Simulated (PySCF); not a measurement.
Method: ωB97X-D3(BJ)/def2-SVP // B3LYP-D3(BJ)/def2-SVP run with PySCF. Isolated molecules, 0 K electronic values unless said otherwise.  In the def2 sets, heavy atoms carry core potentials.

Reference species: Sb4O6 (neutral, multiplicity 1).

```yaml
HOMO–LUMO gap: 10.18 eV
LUMO: 0.46 eV
HOMO: -9.72 eV
```

After one change: the HOMO–LUMO gap drops to 9.98 eV; the LUMO rises by 0.19 eV; the HOMO rises by 0.40 eV.

Q: What was changed between the two runs? The new species is one of these.
A) In4O6
B) Bi4O6
C) Sc4O6
D) Ga4O6

A: B, Bi4O6
